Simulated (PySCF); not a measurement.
[Co(OH)2] (charge 0, multiplicity 2), TPSSh-D3(BJ)/def2-TZVP // r2SCAN-D4/def2-SVP (PySCF 2.14.0). Convergence was not reached. The gaps and empty levels printed below still include the 0.25 Ha level shift, so they are far too high, and the last iterate is heavily spin-contaminated for a doublet (⟨S²⟩ = 1.59).

```python
import json, numpy as np
from pyscf import gto, dft
from fastk import lowrank_exchange
atoms = """
Co    -0.135046     0.101105    -0.307416
O     -1.322014    -1.085926     0.090068
H     -2.285183    -1.082705     0.098681
O      1.052327     1.293136    -0.688819
H      2.015391     1.297273    -0.671375
"""
def scf(charge, spin, dm0=None):
    mol = gto.M(atom=atoms, basis='def2-tzvp', ecp={}, charge=charge, spin=spin, verbose=4, max_memory=4172)
    mf = dft.KS(mol, xc='tpssh').density_fit(auxbasis="def2-universal-jkfit")
    mf.disp = 'd3bj'
    mf.grids.level = 3
    mf.conv_tol = 1e-8
    mf.max_cycle = 120
    mf.level_shift = 0.25
    mf.kernel(dm0)
    if not mf.converged:
        mf = mf.newton().run(mf.mo_coeff, mf.mo_occ).undo_soscf()
    return mf
mf = scf(0, 1)
lowrank_exchange(mf)  # same exchange matrices as the stock routine, built faster for response steps
mo, _, stable, _ = mf.stability(return_status=True)
if not stable:
    mf.kernel(mf.make_rdm1(mo, mf.mo_occ))
e, occ = np.ravel(mf.mo_energy), np.ravel(mf.mo_occ)
ev = 27.211386245988
occupied, empty = np.sort(e[occ > 0]) * ev, np.sort(e[occ == 0]) * ev
print("highest occupied levels (eV):", np.round(occupied[-6:], 3))
print("lowest empty levels (eV):", np.round(empty[:6], 3))
res = dict(converged=bool(mf.converged), energy=mf.e_tot, dispersion=float(mf.get_dispersion()) if mf.do_disp() else 0.0, nlc=bool(mf.do_nlc()), nao=mf.mol.nao, cycles=mf.cycles,
           occupied=occupied[-8:].tolist(), empty=empty[:8].tolist(), dipole=mf.dip_moment().tolist(), s2=float(mf.spin_square()[0]),
           mulliken=mf.mulliken_pop(verbose=3)[1].tolist(), meta_lowdin=mf.mulliken_meta(verbose=3)[1].tolist())
res["spin_pop"] = mf.mulliken_spin_pop(verbose=3)[1].tolist()
json.dump(res, open("result.json", "w"))
```

The last lines of the output:

```
  beta  nocc = 22  HOMO = -0.236094834740902  LUMO = 0.131969915949333
  HOMO = -0.236094834741  LUMO = 0.131969915949  gap/eV = 10.01555
cycle= 117 E= -1534.52451666794  delta_E= -6.81e-06  |g|= 0.00191  |ddm|= 0.00902
  alpha nocc = 23  HOMO = -0.240053766172061  LUMO = 0.136392032177656
  beta  nocc = 22  HOMO = -0.236085301349684  LUMO = 0.132014884109482
  HOMO = -0.23608530135  LUMO = 0.132014884109  gap/eV = 10.01652
cycle= 118 E= -1534.52452511543  delta_E= -8.45e-06  |g|= 0.0025  |ddm|= 0.0112
  alpha nocc = 23  HOMO = -0.240054848668056  LUMO = 0.1364420677077
  beta  nocc = 22  HOMO = -0.23609904360163  LUMO = 0.132072776345353
  HOMO = -0.236099043602  LUMO = 0.132072776345  gap/eV = 10.01847
cycle= 119 E= -1534.52452813917  delta_E= -3.02e-06  |g|= 0.000496  |ddm|= 0.00189
  alpha nocc = 23  HOMO = -0.240044578139057  LUMO = 0.136466461986225
  beta  nocc = 22  HOMO = -0.236076146374712  LUMO = 0.132214838283916
  HOMO = -0.236076146375  LUMO = 0.132214838284  gap/eV = 10.02171
cycle= 120 E= -1534.52453626622  delta_E= -8.13e-06  |g|= 0.00279  |ddm|= 0.0127
SCF not converged.
SCF energy = -1534.52453626622 after 120 cycles  <S^2> = 1.5903465  2S+1 = 2.7131874
highest occupied levels (eV): [-7.531 -7.005 -6.896 -6.679 -6.532 -6.424]
lowest empty levels (eV): [2.828 3.598 3.713 6.438 6.799 8.107]
Calc dispersion correction with DFTD3.
Parameters: xc=tpssh, version=d3bj, atm=False
Dipole moment(X, Y, Z, Debye):  0.00072,  0.00398,  0.01648
 ** Mulliken atomic charges   ( Nelec_alpha | Nelec_beta ) **
charge of  0Co =      0.66970  (    13.72065     12.60965 )
charge of  1O =     -0.66561  (     4.30376      4.36184 )
charge of  2H =      0.33064  (     0.33667      0.33269 )
charge of  3O =     -0.66544  (     4.30222      4.36322 )
charge of  4H =      0.33071  (     0.33670      0.33259 )
 ** Mulliken pop alpha/beta on meta-lowdin orthogonal AOs **
 ** Mulliken atomic charges   ( Nelec_alpha | Nelec_beta ) **
charge of  0Co =      0.98289  (    13.55213     12.46498 )
charge of  1O =     -0.83992  (     4.39741      4.44251 )
charge of  2H =      0.34837  (     0.32722      0.32440 )
charge of  3O =     -0.83975  (     4.39596      4.44379 )
charge of  4H =      0.34840  (     0.32728      0.32432 )
 ** Mulliken Spin Density (per atom)  **
spin density of  0 Co =      1.11099
spin density of  1 O =     -0.05808
spin density of  2 H =      0.00398
spin density of  3 O =     -0.06100
spin density of  4 H =      0.00411
```
